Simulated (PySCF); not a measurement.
Compound: 2-bromo-1,1,1,2-tetrafluoroethane, C2HBrF4.
SMILES with atom numbers: `[F:1][C@H:2]([Br:3])[C:4]([F:5])([F:6])[F:7]` (hydrogens: H8 on C2)

Computed by this run: PBE0-D3(BJ)/def2-SVP geometry optimisation, gas phase in PySCF; density fitting, grid level 1; the optimiser is geomeTRIC in internal coordinates, started from a GFN2-xTB structure with every atom displaced at random (about 0.01 Å).

At the end of the run (lengths in Å): C2–C4 1.530, C4–F5 1.323, C4–F7 1.332, C4–F6 1.327, F1–C2 1.342, C2–Br3 1.928, C2–H8 1.100, C2–C4–F5 112.0°, Br3–C2–C4 111.1°, F1–C2–Br3 110.6°, F1–C2–C4 108.6°, F1–C2–C4–F5 61°.

**Question.** These geometries were met on the way; a selection of coordinates is given. Order them by energy above the end point, lowest first.
A. C2–C4 1.541, C4–F5 1.312, C4–F7 1.338, C4–F6 1.327, F1–C2 1.341, C2–Br3 1.922, C2–H8 1.100, C2–C4–F5 114.2°, Br3–C2–C4 112.6°, F1–C2–Br3 110.8°, F1–C2–C4 109.2°, F1–C2–C4–F5 61°
B. C2–C4 1.497, C4–F5 1.342, C4–F7 1.350, C4–F6 1.341, F1–C2 1.331, C2–Br3 1.926, C2–H8 1.101, C2–C4–F5 114.6°, Br3–C2–C4 108.5°, F1–C2–Br3 108.3°, F1–C2–C4 110.8°, F1–C2–C4–F5 59°
C. C2–C4 1.527, C4–F5 1.320, C4–F7 1.336, C4–F6 1.329, F1–C2 1.340, C2–Br3 1.922, C2–H8 1.100, C2–C4–F5 111.8°, Br3–C2–C4 110.8°, F1–C2–Br3 110.6°, F1–C2–C4 108.7°, F1–C2–C4–F5 60°

**Answer.** C (0.002 eV), A (0.017 eV), B (0.097 eV).

```tsv
step	E above end (eV)	rms distance from the end, all atoms (Å)	largest force (eV/Å)	rms shift of all bonds from the end (Å)
3	0.002	0.008	0.200	0.003
2	0.017	0.032	0.483	0.007
0	0.097	0.039	2.901	0.017
```

Rows stand in the order of the answer.

Cost: the PBE0-D3(BJ)/def2-SVP geometry optimisation behind this (8 atoms in its input) needed 38 s (wall time) on one thread of Arm Neoverse V1, with a peak memory of 0.5 GiB. The host was shared with other jobs, which can slow a run.
